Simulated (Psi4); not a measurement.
Intended: C₄H₁₀Zn, singlet, at a GFN2-xTB geometry (such geometries of metal compounds can be far from the true shape), SCAN/3-21G (Psi4).

The Psi4 input:
```
memory 2 GB

molecule {
0 1
Zn   -0.30746635    0.04716029    0.62768990
C     1.31390756   -1.19685824    0.96147938
C     1.90057200   -1.54116347   -0.40799597
H     1.05371279   -2.12216509    1.47556822
H     2.08550385   -0.71498622    1.56321157
H     2.21105267   -0.64433962   -0.94464031
H     1.17887263   -2.07575537   -1.02592346
H     2.77961763   -2.18124983   -0.30053390
C    -1.48661245    1.23677694   -0.58987469
C    -0.76352145    1.35347508   -1.93213218
H    -1.64678273    2.23759983   -0.18841351
H    -2.47552791    0.80937270   -0.75924929
H    -0.62076556    0.37589875   -2.39316623
H     0.21393698    1.82253568   -1.81723591
H    -1.34170370    1.96489878   -2.62917367
}

set {
  basis 3-21g
  docc [33, 1]
}

energy('scan')
print_variables()
```

It wrote (shortened):

```
   => Loading Basis Set <=

    Name: 3-21G
    Role: ORBITAL
    Keyword: BASIS

Traceback (most recent call last):
  File "psi4", line 375, in <module>
  File "<string>", line 36, in <module>
  File "site-packages/psi4/driver/driver.py", line 533, in energy
  File "site-packages/psi4/driver/procrouting/proc.py", line 2760, in run_scf
  File "site-packages/psi4/driver/procrouting/proc.py", line 1939, in scf_helper
  File "site-packages/psi4/driver/procrouting/proc.py", line 1438, in scf_wavefunction_factory

RuntimeError:
Fatal Error: Input DOCC array has the wrong dimensions
The most recent 5 function calls were:

psi::PsiException::PsiException(std::__cxx11::basic_string<char, std::char_traits<char>, std::allocator<char> >, char const*, int)

Printing out the relevant lines from the Psithon --> Python processed input file:
    H    -1.34170370    1.96489878   -2.62917367
    """)
    core.IO.set_default_namespace("")
    core.set_global_option("BASIS", "3-21g")
    core.set_global_option("DOCC", [33, 1])
--> energy('scan')
    print_variables()

!----------------------------------------------------------------------------------!
!                                                                                  !
! Fatal Error: Input DOCC array has the wrong dimensions                           !
! The most recent 5 function calls were:                                           !
! psi::PsiException::PsiException(std::__cxx11::basic_string<char,                 !
!     std::char_traits<char>, std::allocator<char> >, char const*, int)            !
!                                                                                  !
!----------------------------------------------------------------------------------!
```

**Question.** Diagnose this run.

**Answer.** docc doesn't fit the electrons and irreps. The program stops before any SCF cycle: `Fatal Error: Input DOCC array has the wrong dimensions`. Mend: drop docc.
```diff
   basis 3-21g
-  docc [33, 1]
 }
```
The mended run converges to -1928.35274 Eh.
